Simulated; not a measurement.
Ts, 117 electrons, occupied as [Rn] 5f14 6d10 7s1 7p5 7d1 (a chosen configuration; the ground configuration is not known).

Calculated with a radial shooting solver on a logarithmic mesh with Libxc functionals: scalar-relativistic Kohn-Sham, MS2 meta-GGA, spin-unpolarised, spherical densities, finite nucleus; meta-GGA in the generalised Kohn-Sham scheme; Fermi nuclear charge, rms radius 6.13 fm (estimated from 0.836 A^(1/3) + 0.57 fm).

Energy parts (eV):
part                       energy
total                 -1439140.45
kinetic                1989274.83
electron-nucleus      -3909994.37
Hartree                 501698.64
exchange-correlation    -20119.55

Orbitals (lengths in bohr, moments of r in powers of bohr; <r^-3> diverges for s and p1/2):
| orbital | occ. | eigenvalue (eV) | <r^-3> |
|---|---|---|---|
| 1s | 2 | -217388.8 | - |
| 2s | 2 | -45323.74 | - |
| 2p | 6 | -32845.31 | 144500 |
| 3s | 2 | -12300.88 | - |
| 3p | 6 | -8992.334 | 38800 |
| 3d | 10 | -7172.011 | 3162 |
| 4s | 2 | -3613.547 | - |
| 4p | 6 | -2545.594 | 11490 |
| 4d | 10 | -1853.342 | 888.9 |
| 4f | 14 | -1236.502 | 208.4 |
| 5s | 2 | -992.9937 | - |
| 5p | 6 | -634.8977 | 3379 |
| 5d | 10 | -378.1744 | 235.7 |
| 5f | 14 | -146.8231 | 43.07 |
| 6s | 2 | -212.1569 | - |
| 6p | 6 | -109.6444 | 761.1 |
| 6d | 10 | -37.4113 | 37.59 |
| 7s | 1 | -29.9080 | - |
| 7p | 5 | -10.1805 | 93.31 |
| 7d | 1 | -0.6382 | 0.7190 |

The highest occupied level is 7d at -0.638 eV. Summed over all electrons, <r^2> = 155.9 bohr^2, which gives a Langevin (diamagnetic) susceptibility term of -123 x 10^-6 cm^3/mol. The density falls to 0.001 e/bohr^3 at r = 4.87 bohr. The electron density at the nucleus is 6.513e+07 e/bohr^3 (large components only).

Timing: the calculation behind this took 0.18 s (wall time) on one thread (processor not recorded).
